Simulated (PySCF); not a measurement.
CH₆O₃Si (SMILES C[Si](O)(O)O), singlet, at a GFN2-xTB geometry.

Input for PySCF:
```python
from pyscf import gto, scf, dft

mol = gto.M(
    atom='''
C     1.47063043   -0.43185691   -1.04182736
Si   -0.03682984    0.01081524    0.02609108
O    -1.42121148   -0.47063784   -0.68393332
O    -0.13469755    1.61870164    0.26602334
O     0.04751107   -0.70511629    1.48649270
H     1.33167844   -0.12375144   -2.07355423
H     2.37196227    0.05166528   -0.67781614
H     1.65555506   -1.50166458   -1.04520332
H    -1.68387942   -1.38254341   -0.60812889
H    -0.50850104    2.16391291   -0.41905194
H     0.59220364   -0.31147074    2.16078175
''',
    basis='pcseg-0',
    verbose=4,
    max_memory=1800,
)

mf = dft.RKS(mol)
mf.xc = 'b3lyp'
mf = mf.density_fit(auxbasis='def2-universal-jkfit')
mf.kernel()
```

Give the dipole moment at the level DF-B3LYP/pcseg-0 (PySCF).

1.37 D

What is the computed HOMO-LUMO gap (DF-B3LYP/pcseg-0)?

8.94 eV

What nuclear repulsion energy does DF-B3LYP/pcseg-0 give?

263.1453 Eh

Predict the total energy from DF-B3LYP/pcseg-0.

-555.9224 Eh

Give the number of basis functions at the level DF-B3LYP/pcseg-0.

61
